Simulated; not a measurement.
The gradient vanishes at this geometry of SiCH2.

```xyz
4

Si     0.0000     0.0000    -0.6910
C      0.0000     0.0000     0.8857
H      0.0000     0.0000    -2.1465
H      0.0000     0.0000     1.9518
```
Charge 0, spin multiplicity 1.

Question: Is this stationary point a minimum or a saddle point for r2SCAN0/def2-TZVP, restricted? Give the evidence from the Hessian.

Answer: Saddle of order 2, 393i, 393i cm⁻¹. Harmonic wavenumbers (cm⁻¹): 393i, 393i, 682, 682, 1310, 2399 (the lowest ones). The lowest imaginary mode moves mainly H3, H4. Stepping along it and relaxing lowers the energy by 4.68 kcal/mol: the network is kept, and the end is a trans-bent chain H–Si–C–H, SMILES C#[SiH] (that point against this one: C–Si 1.63 against 1.58 Å; sorted bond angles differing by up to 56°), and the point group is then Cs (minimum). Another start of this set ends 42.1 kcal/mol lower than the final point (C=[Si]; C2v). The multiplicity was held at 1; other spin states were not compared, and one may lie lower.
